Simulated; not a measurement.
The numbers below are computed, except where a source is named.
Neutral livermorium, 116 electrons, occupied as [Rn] 5f14 6d10 7s2 7p4 (a chosen configuration; the ground configuration is not known). Level of theory: Dirac Kohn-Sham, LDA (Slater exchange, Perdew-Zunger correlation), spin-unpolarised, spherical densities, finite nucleus; open shells fill j = l - 1/2 first; Fermi nuclear charge, rms radius 6.12 fm (estimated from 0.836 A^(1/3) + 0.57 fm) (a radial shooting solver on a logarithmic mesh with Libxc functionals).

X-ray form factor f0, the Fourier transform of the density (f0(0) = 116):

| sin(theta)/lambda (1/angstrom) | f0 (electrons) |
|---|---|
| 0.05 | 114.332 |
| 0.1 | 110.141 |
| 0.15 | 104.817 |
| 0.2 | 99.235 |
| 0.25 | 93.790 |
| 0.3 | 88.651 |
| 0.4 | 79.489 |
| 0.5 | 71.732 |
| 0.6 | 65.134 |
| 0.8 | 54.584 |
| 1 | 46.699 |
| 1.25 | 39.519 |
| 1.5 | 34.268 |
| 2 | 26.490 |

Time and hardware: the calculation behind this needed 0.21 s (wall time) on one thread of Arm Neoverse V2. The host was shared with other jobs, which can slow a run.
